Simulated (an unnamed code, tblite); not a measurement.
Cost and result up the ladder for GaH2(CH2SiH3) (CH₇GaSi) (10 atoms). The state is a singlet with charge 0. Geometry: PBE0-D4/def2-SVP.

| atom | x (Å) | y (Å) | z (Å) |
| --- | --- | --- | --- |
| Ga1 | 1.4794 | -0.9153 | 0.4839 |
| H2 | 1.3936 | -2.4839 | 0.4297 |
| H3 | 2.4384 | -0.1999 | 1.5035 |
| C4 | 0.3473 | 0.1653 | -0.7106 |
| Si5 | -1.3161 | 0.5917 | 0.0505 |
| H6 | 0.8626 | 1.1099 | -0.9529 |
| H7 | 0.1629 | -0.3879 | -1.6467 |
| H8 | -2.0715 | -0.6563 | 0.3906 |
| H9 | -1.1279 | 1.3648 | 1.3195 |
| H10 | -2.1688 | 1.4114 | -0.8675 |

The unnamed code on 4 threads of Arm Neoverse V2 on a shared host; xTB runs through tblite. Times are rough, summed over both states, and most runs start from the orbitals of an earlier one. PBE0-D4/def2-TZVP serves as the yardstick here, not as an exact answer. The other state is a doublet.

The xTB rows come from tblite. HOMO above LUMO, or a gap near zero within one spin, warns that the state may not be the lowest or that an electron is smeared out.

Raw xTB energies of ions are shifted by several eV.

```tsv
level	functions	wall time	vertical IE (eV)	difference from PBE0-D4/def2-TZVP (eV)	remarks
GFN2-xTB	29	–	13.52	3.55	–
GFN1-xTB	36	–	14.13	4.16	–
PBE-D4/def2-TZVP	158	4 s	9.74	-0.24	gap within one spin near zero (+1 doublet)
PBE0-D4/def2-TZVP	158	5 s	9.98	0.00	–
r2SCAN-D4/def2-TZVP	158	8.6 s	9.82	-0.15	–
```
